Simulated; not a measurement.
Results of a calculation; reference values are marked as such.
Question: Ionisation of At2+, [Hg] 6p3, to At3+, [Hg] 6p2, under several functionals. Dirac Kohn-Sham, spin-unpolarised, spherical densities, point nucleus; open shells fill j = l - 1/2 first; a radial shooting solver on a logarithmic mesh with Libxc functionals. The NIST Atomic Spectra Database gives 26.58 eV (semi-empirical). Rank these functionals by the error of their Delta-SCF ionisation energy: HCTH/407; PBE; exchange-only LDA; PBEsol; XLYP; Wu-Cohen GGA; LDA (Slater exchange, Perdew-Wang correlation); LDA (Slater exchange, VWN5 correlation).

Answer: From best to worst: LDA (Slater exchange, VWN5 correlation) 26.374 eV (-0.206); LDA (Slater exchange, Perdew-Wang correlation) 26.372 eV (-0.208); HCTH/407 26.220 eV (-0.360); Wu-Cohen GGA 26.138 eV (-0.442); PBEsol 26.115 eV (-0.465); PBE 26.069 eV (-0.511); XLYP 26.036 eV (-0.544); exchange-only LDA 25.082 eV (-1.498). Spin polarisation and multiplet splitting are left out, so open shells lie too high by an amount that depends on their filling.

Beside tabulated values, note that spin-unpolarised runs miss the spin-polarisation part of the exchange energy of open shells.

Time and hardware: 16 timed runs behind this needed 0.2 to 0.22 s of wall time each (median 0.21 s), on one thread (processor not recorded).
